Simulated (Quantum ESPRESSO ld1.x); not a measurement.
All-electron atom: Es2.5+ in [Rn] 5f8.5 6d2 (fractional occupations, a model configuration).

Method: Dirac Kohn-Sham, LDA (Slater exchange, Perdew-Zunger correlation), spin-unpolarised, spherical densities, point nucleus; open shells are shared between the two j in proportion to 2j + 1; computed with ld1.x of Quantum ESPRESSO 7.5.

Energy parts (hartree):
total: -33988.50
kinetic: 43728.90
electron-nucleus: -89609.01
Hartree: 12424.10
exchange-correlation: -532.49

Orbitals (lengths in bohr, moments of r in powers of bohr; <r^-3> diverges for s and p1/2; r(max) is where P^2 peaks):
1s1/2: occ. 2; eigenvalue (hartree) -5104.66; r(max) 0.007039; <r> 0.01217; <r^2> 0.0002106
2s1/2: occ. 2; eigenvalue (hartree) -981.921; r(max) 0.04318; <r> 0.05023; <r^2> 0.003066
2p1/2: occ. 2; eigenvalue (hartree) -948.749; r(max) 0.03012; <r> 0.04025; <r^2> 0.002077
2p3/2: occ. 4; eigenvalue (hartree) -744.727; r(max) 0.04003; <r> 0.05149; <r^-3> 46250; <r^2> 0.003235
3s1/2: occ. 2; eigenvalue (hartree) -254.413; r(max) 0.1225; <r> 0.1314; <r^2> 0.01993
3p1/2: occ. 2; eigenvalue (hartree) -239.399; r(max) 0.1129; <r> 0.1229; <r^2> 0.01777
3p3/2: occ. 4; eigenvalue (hartree) -191.486; r(max) 0.1324; <r> 0.1430; <r^-3> 11850; <r^2> 0.02381
3d3/2: occ. 4; eigenvalue (hartree) -168.535; r(max) 0.1011; <r> 0.1228; <r^-3> 2126; <r^2> 0.01769
3d5/2: occ. 6; eigenvalue (hartree) -159.268; r(max) 0.1062; <r> 0.1286; <r^-3> 1561; <r^2> 0.01927
4s1/2: occ. 2; eigenvalue (hartree) -68.3667; r(max) 0.2717; <r> 0.2837; <r^2> 0.09105
4p1/2: occ. 2; eigenvalue (hartree) -61.4793; r(max) 0.2670; <r> 0.2809; <r^2> 0.09001
4p3/2: occ. 4; eigenvalue (hartree) -48.5200; r(max) 0.3041; <r> 0.3196; <r^-3> 3255; <r^2> 0.1160
4d3/2: occ. 4; eigenvalue (hartree) -37.8227; r(max) 0.2907; <r> 0.3134; <r^-3> 557.5; <r^2> 0.1132
4d5/2: occ. 6; eigenvalue (hartree) -35.5132; r(max) 0.3010; <r> 0.3245; <r^-3> 397.2; <r^2> 0.1211
4f5/2: occ. 6; eigenvalue (hartree) -21.4063; r(max) 0.2513; <r> 0.3076; <r^-3> 102.5; <r^2> 0.1101
4f7/2: occ. 8; eigenvalue (hartree) -20.7687; r(max) 0.2557; <r> 0.3129; <r^-3> 94.97; <r^2> 0.1137
5s1/2: occ. 2; eigenvalue (hartree) -16.6100; r(max) 0.5533; <r> 0.5770; <r^2> 0.3725
5p1/2: occ. 2; eigenvalue (hartree) -13.7882; r(max) 0.5651; <r> 0.5950; <r^2> 0.3978
5p3/2: occ. 4; eigenvalue (hartree) -10.4288; r(max) 0.6391; <r> 0.6757; <r^-3> 839.8; <r^2> 0.5126
5d3/2: occ. 4; eigenvalue (hartree) -6.33792; r(max) 0.6771; <r> 0.7383; <r^-3> 123.5; <r^2> 0.6187
5d5/2: occ. 6; eigenvalue (hartree) -5.83658; r(max) 0.7002; <r> 0.7655; <r^-3> 86.41; <r^2> 0.6650
5f5/2: occ. 3.64286; eigenvalue (hartree) -1.34237; r(max) 0.8259; <r> 1.039; <r^-3> 12.71; <r^2> 1.290
5f7/2: occ. 4.85714; eigenvalue (hartree) -1.26693; r(max) 0.8419; <r> 1.066; <r^-3> 11.48; <r^2> 1.362
6s1/2: occ. 2; eigenvalue (hartree) -3.21264; r(max) 1.149; <r> 1.246; <r^2> 1.733
6p1/2: occ. 2; eigenvalue (hartree) -2.34224; r(max) 1.238; <r> 1.373; <r^2> 2.115
6p3/2: occ. 4; eigenvalue (hartree) -1.76193; r(max) 1.436; <r> 1.610; <r^-3> 137.1; <r^2> 2.910
6d3/2: occ. 0.8; eigenvalue (hartree) -0.81531; r(max) 1.864; <r> 2.223; <r^-3> 11.24; <r^2> 5.640
6d5/2: occ. 1.2; eigenvalue (hartree) -0.77089; r(max) 1.954; <r> 2.327; <r^-3> 7.575; <r^2> 6.170

The highest occupied level is 6d5/2 at -20.977 eV. Summed over all electrons, <r^2> = 56.58 bohr^2, which gives a Langevin (diamagnetic) susceptibility term of -44.8 x 10^-6 cm^3/mol.

Time and hardware: the run behind this took 0.98 s on one thread (processor not recorded).
